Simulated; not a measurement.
Relaxed structures of C$_{2}$HOSi, doublet (PBE0-D4/def2-TZVP; forces vanish, vibrations not checked; lower isomers may exist, and structures with a doubtful reference or unclear bonds are left out; Å). Basis: def2-TZVPP; cores frozen in the correlated methods; orbitals are unrestricted.

Rank them by CCSD(T) energy, lowest first, and give each one's height above the lowest. Links in brackets join atoms within 1.22 times the sum of their covalent radii (1.1 for two metals). (An estimate is asked for; the value comes from the calculation.)
A.
C₂HOSi ([O][C][CH][Si])
```
5
angstrom
C -0.2829 0.4714 -0.1442
Si -1.6404 -0.5835 -0.7684
C 0.6527 -0.3444 0.3174
O 1.4389 -1.0935 0.7066
H -0.1683 1.5500 -0.1113
```
B.
C₂HOSi ([C]1[CH]2[O][Si]12)
```
5
angstrom
C -0.0042 0.6147 -0.2904
Si -1.2570 -0.9987 -0.7028
C 0.0924 -0.4735 0.5132
O -0.3707 0.2165 -1.5744
H 0.0155 1.6848 -0.0917
```
C.
C₂HOSi ([OH][C][C][Si])
```
5
angstrom
C -0.5441 -0.2532 -0.3261
Si -2.0652 0.0239 -1.2024
C 0.4938 -0.4444 0.3036
O 1.6374 -0.6464 0.8554
H 1.5584 -0.6926 1.8192
```
D.
C₂HOSi ([OH][C]1[C][Si]1)
```
5
angstrom
C 0.5261 -1.0390 0.6414
Si -0.7380 -1.8157 -0.4082
C -0.0727 -0.0939 -0.0578
O -0.1664 1.1883 -0.3417
H 0.4826 1.6799 0.1829
```
E.
C₂HOSi ([CH][C][Si][O])
```
5
angstrom
C 0.0092 1.0412 0.0514
Si -1.3516 -1.3872 -1.1084
C -0.4921 0.0097 -0.3298
O -1.3152 -2.8143 -0.5738
H 0.4645 1.9366 0.4117
```

By the calculation: A (0.00 kcal/mol), E (2.23 kcal/mol), B (30.45 kcal/mol), C (34.46 kcal/mol), D (36.93 kcal/mol). Heights count from the lowest.

No T1 diagnostic of these runs exceeds 0.029. ⟨S²⟩ of the unrestricted Hartree–Fock references: 0.77 to 0.84 (a pure state has 0.75). The unrestricted reference is spin-contaminated, which hurts MP2 most.

For scale, one of the runs: CCSD(T)/def2-TZVPP, 149 basis functions, launched by `dft run in.yaml --threads 2 --pin off --events-out ev --progress --plain --max-ram 4352MiB`. Time: 47 s of wall clock on 2 CPU threads of an Intel Xeon 6975P-C; the host was shared. Peak host memory: 2.4 GiB.
